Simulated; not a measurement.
The lowest singlet and triplet of C5H5 (SMILES C1=C[CH+]C=C1); geometries from B3LYP-D3(BJ)/def2-TZVP, each state relaxed from the structure named, with no frequency check.
Singlet at the triplet's geometry (charge 1, multiplicity 1):
```xyz
10

C     -0.48954    -1.08522     0.20640
C     -1.19922     0.10561    -0.10321
C     -0.25162     1.15049    -0.27019
C      1.04371     0.60543    -0.06378
C      0.89667    -0.77631     0.23078
H     -0.92709    -2.05519     0.39089
H     -2.27110     0.20001    -0.19546
H     -0.47653     2.17880    -0.51169
H      1.97659     1.14656    -0.12078
H      1.69813    -1.47019     0.43705
```

A positive gap puts the triplet lower; no zero-point energy. R- takes a restricted singlet. U- takes an unrestricted singlet (broken symmetry where lower, unprojected). The triplet is unrestricted in single-reference levels. Active spaces average the two states.

Correlated levels freeze the cores.

The values were computed with an electronic-structure code (Gaussian basis) for Hartree–Fock, density functionals and correlated methods. Each number belongs to the level named beside it.

| level | gap E(singlet) − E(triplet), vertical, at the triplet's geometry (eV) |
|---|---|
| R-HF/cc-pVDZ | 1.629 |
| R-B3LYP/def2-TZVPP | 1.134 |
| R-BHLYP/def2-TZVPP | 1.294 |
| U-B2PLYP/def2-TZVPP (spin-contaminated) | 0.317 |
| R-MP2/cc-pVDZ | 1.086 |
| R-SCS-MP2/cc-pVDZ | 0.968 |
| R-SCS-MP2/cc-pVTZ | 0.920 |
| SC-NEVPT2 on SA-CASSCF(4,5)/cc-pVDZ | … |
| FIC-MRCISD+Q on SA-CASSCF(4,5)/cc-pVTZ | … |

Task: Some entries are withheld; supply them.

Result: 
- SC-NEVPT2 on SA-CASSCF(4,5)/cc-pVDZ, gap E(singlet) − E(triplet), vertical, at the triplet's geometry (eV): 0.655
- FIC-MRCISD+Q on SA-CASSCF(4,5)/cc-pVTZ, gap E(singlet) − E(triplet), vertical, at the triplet's geometry (eV): 0.618

Doubts at one or more of the structures used: a restricted determinant that unrestricted orbitals would lower (R-HF/cc-pVDZ, R-B3LYP/def2-TZVPP, R-BHLYP/def2-TZVPP, R-MP2/cc-pVDZ, R-SCS-MP2/cc-pVDZ, R-SCS-MP2/cc-pVTZ).

The program is an electronic-structure code.
